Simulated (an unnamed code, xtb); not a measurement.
PBE against PBE0 for C2H11NSi2 (SMILES C[SiH2]NC[SiH3]), multiplicity 1. Each level is taken at its own relaxed geometries (xtb for GFN2-xTB; the unnamed code for the rest; where no basis is named, def2-TZVP; DFT functionals carry a dispersion term only where D3 is named).

The structure compared is the lowest at PBE0 among those that both levels reach and that pass the checks made (modes over 15 cm⁻¹, clear bonding, no singlet with degenerate open orbitals and, where defined, T1 under 0.022 for singlets or 0.03 for open shells and <S²> within 0.1 of the pure value). Its geometry at PBE0:

```xyz
16

C     -0.7174     2.5170    -1.1255
Si     0.3574     0.9953    -1.2128
N     -0.2001    -0.1584    -0.0582
C      0.5164    -1.3902     0.2326
Si     0.0932    -2.0328     1.9550
H     -0.6925     2.9594    -0.1274
H     -1.7560     2.2815    -1.3724
H     -0.3709     3.2659    -1.8421
H      0.3620     0.4829    -2.6203
H      1.7765     1.2953    -0.8711
H     -1.1959    -0.2306     0.0863
H      0.3494    -2.1819    -0.5139
H      1.5934    -1.1863     0.2139
H      0.6986    -3.3737     2.1842
H      0.5734    -1.0904     2.9988
H     -1.3877    -2.1527     2.0728
```
Charge 0, spin multiplicity 1.

```
quantity                                                                                                               GFN2-xTB    PBE   PBE0  PBE − PBE0
---------------------------------------------------------------------------------------------------------------------  --------  -----  -----  ----------
C[SiH2]NC[SiH3] (C1) above C[SiH2]NC[SiH3] (C1) [another conformation, C–N–Si–C torsions 65° against 173°] (kcal/mol)       1.0    0.1    0.1         0.0
C[SiH2]NC[SiH3] (C1) above C[SiH2]NC[SiH3] (C1) [another conformation, C–N–Si–C torsions 66° against 173°] (kcal/mol)       1.8    0.1    0.2         0.0
mean C–H bond (Å)                                                                                                         1.089  1.102  1.095      +0.007
mean C–Si bond (Å)                                                                                                        1.899  1.888  1.876      +0.012
mean N–C bond (Å)                                                                                                         1.450  1.466  1.454      +0.011
mean N–H bond (Å)                                                                                                         1.008  1.018  1.009      +0.009
mean N–Si bond (Å)                                                                                                        1.716  1.740  1.725      +0.015
mean Si–H bond (Å)                                                                                                        1.468  1.500  1.491      +0.009
highest mode (cm⁻¹)                                                                                                        3446   3481   3606        -126
harmonic zero-point energy (kcal/mol)                                                                                     75.15  74.64  76.98       -2.34
```

Energy differences are electronic, without zero-point terms. The ab initio and DFT runs are restricted. Only some starts were tried; other isomers or loose complexes may lie lower. Modes are matched by rank, not by symmetry. 

PBE0 is itself an approximate functional, so these are differences between two approximations. Differences are taken before rounding.
Bonds are judged by distance (1.2 times the sum of covalent radii, 1.32 for bridging hydrogen, 1.5 where pieces are held stiffly; atoms across a flat four-ring of two O, N, S or halogen bridges, and doubly bridged s-block atoms, are not joined).
